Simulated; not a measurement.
Neutral roentgenium, 111 electrons, occupied as [Rn] 5f14 6d10 7s1 (a chosen configuration; the ground configuration is not known).

Method: scalar-relativistic Kohn-Sham, revPBE, spin-polarised, spherical densities, point nucleus; open shells are filled with parallel spins first (spin-orbit coupling, left out, can overturn this in heavy ions); computed with a radial shooting solver on a logarithmic mesh with Libxc functionals.

Energy parts (eV):
total: -1249685.68
kinetic: 1671213.92
electron-nucleus: -3348321.80
Hartree: 445764.09
exchange-correlation: -18341.89

Orbitals (lengths in bohr, moments of r in powers of bohr):
orbital,occ.,eigenvalue (eV),<r^2>,<r>,<1/r>
1s up,1,-188955.4,0.0001430,0.009892,187.6
1s down,1,-188955.4,0.0001430,0.009892,187.6
2s up,1,-38302.79,0.002086,0.04162,44.09
2s down,1,-38302.78,0.002086,0.04162,44.09
2p up,3,-28723.82,0.002181,0.04206,30.98
2p down,3,-28723.82,0.002181,0.04206,30.98
3s up,1,-10225.43,0.01361,0.1088,15.64
3s down,1,-10225.42,0.01361,0.1088,15.64
3p up,3,-7672.659,0.01640,0.1187,12.12
3p down,3,-7672.652,0.01640,0.1187,12.12
3d up,5,-6140.951,0.01400,0.1095,10.92
3d down,5,-6140.945,0.01400,0.1095,10.92
4s up,1,-2898.550,0.06091,0.2322,6.814
4s down,1,-2898.541,0.06091,0.2322,6.814
4p up,3,-2074.858,0.07746,0.2612,5.502
4p down,3,-2074.846,0.07746,0.2612,5.502
4d up,5,-1491.874,0.08357,0.2698,4.923
4d down,5,-1491.861,0.08357,0.2698,4.923
4f up,7,-946.4078,0.07579,0.2564,4.565
4f down,7,-946.3962,0.07579,0.2564,4.565
5s up,1,-739.2792,0.2361,0.4596,3.213
5s down,1,-739.2665,0.2361,0.4596,3.213
5p up,3,-467.0932,0.3190,0.5333,2.611
5p down,3,-467.0771,0.3190,0.5332,2.611
5d up,5,-256.0911,0.4114,0.6028,2.227
5d down,5,-256.0665,0.4114,0.6028,2.227
6s up,1,-127.2733,0.9980,0.9464,1.447
6s down,1,-127.2526,0.9977,0.9463,1.446
5f up,7,-62.9164,0.6217,0.7302,1.779
5f down,7,-62.8883,0.6215,0.7301,1.779
6p up,3,-55.9644,1.616,1.200,1.095
6p down,3,-55.9016,1.610,1.198,1.096
7s up,1,-8.7018,7.388,2.547,0.4993
7s down,0,-8.0336,7.500,2.561,0.4984
6d up,5,-6.4400,4.141,1.868,0.6997
6d down,5,-6.0396,4.078,1.852,0.7065

The highest occupied level is 6d down at -6.040 eV. The configuration is held as typed, so some empty levels lie below it. Summed over all electrons, <r^2> = 78.13 bohr^2, which gives a Langevin (diamagnetic) susceptibility term of -61.9 x 10^-6 cm^3/mol. Spin moment in Bohr magnetons: 1. The density falls to 0.001 e/bohr^3 at r = 4.34 bohr.

The calculation behind this took 0.57 s (wall time) on one thread (processor not recorded).
